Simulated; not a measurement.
Program: an electronic-structure code.

The input (input.yaml):

```yaml
crystal:
  periodic: [false, false, false]
  atoms:
    - { symbol: Al, position_ang: [0.0858, -0.5643, 0.2364] }
    - { symbol: O, position_ang: [1.7064, 0.2803, -0.9481] }
    - { symbol: "N", position_ang: [-0.8962, -1.7115, -0.703] }
    - { symbol: "N", position_ang: [0.5159, -0.6513, 1.9557] }
    - { symbol: H, position_ang: [0.6235, 0.915, -0.6756] }
    - { symbol: C, position_ang: [-0.5388, 1.5806, -0.2715] }
    - { symbol: H, position_ang: [1.897, 0.1159, -1.8669] }
    - { symbol: H, position_ang: [-1.5254, -2.3938, -0.3077] }
    - { symbol: H, position_ang: [-0.9087, -1.8123, -1.7074] }
    - { symbol: H, position_ang: [0.1591, -1.2888, 2.6533] }
    - { symbol: H, position_ang: [1.3005, -0.1494, 2.3469] }
    - { symbol: H, position_ang: [-1.3596, 1.3926, 0.4299] }
    - { symbol: H, position_ang: [-0.0536, 2.4866, 0.0883] }
    - { symbol: H, position_ang: [0.2358, -0.4643, 0.2364] }
magnetization:
  spin_polarized: true
basis:
  gaussian: { orbitals: STO-3G }
hamiltonian:
  xc: pbe
  dispersion: d4
md:
  timestep: 0.5
  n_steps: 25
  ensemble: nve
  temperature: 100.0
  initial_velocities: maxwell_boltzmann
  seed: 316186
```

Launched with:

```bash
$ dft run input.yaml --threads 1 --pin off --max-ram 2048MiB --backend cpu --events-out ev --progress --plain --runs-dir out
```

**Question.** What happens when this is run, and what is wrong with the input?

**Answer.** The last atom was typed 0.18 Å from the first. The program accepted the input, but its numbers aren't properties of this system. The run was cut off at its time limit.

```
md step     0: t =     0.00 fs  T =   100.0 K  F+E_penalty+E_count = -12203.51532872 eV  E_kin = 0.155112 eV  conserved = -12203.36021672 eV  (112 SCF iters)
md step     1: t =     0.50 fs  T = 3624954.3 K  F+E_penalty+E_count = -12627.80368608 eV  E_kin = 5622.739089 eV  conserved = -7005.06459712 eV  (62 SCF iters)
[... lines left out ...]
Error: SIGTERM received: run cancelled behind 300 evaluations of the mean field
```

The PBE-D4/STO-3G dynamics run behind this (14 atoms in its input) was stopped at its time limit after 90 s of wall time on one thread of Arm Neoverse V1. The host was shared with other jobs. The program was a development build.
